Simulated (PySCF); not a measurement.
# Finite-field polarisability of Ca(2+) (calcium, charge +2)

[Ar], closed-shell 1S. Calculation: PySCF 2.14, in def2-QZVPPD (11s6p4d3f, 70 functions); the non-relativistic Hamiltonian (point nucleus). Frozen: [Ne]. Energy changes in a uniform field (μhartree):

| axis | F (au) | HF | MP2 | CCSD | CCSD(T) |
| --- | --- | --- | --- | --- | --- |
| x | 0.0079 | -100.798 | -101.668 | -101.540 | -101.616 |
| x | 0.0158 | -403.225 | -406.708 | -406.195 | -406.501 |

Derive α along x at CCSD(T) from the two fields.

With ΔE = −αF²/2 − γF⁴/24, α = −(16 ΔE(F) − ΔE(2F))/(6F²) = 3.256 bohr³.

And the mean polarisability at each level?

HF 3.230, MP2 3.258, CCSD 3.254, CCSD(T) 3.256 bohr³.
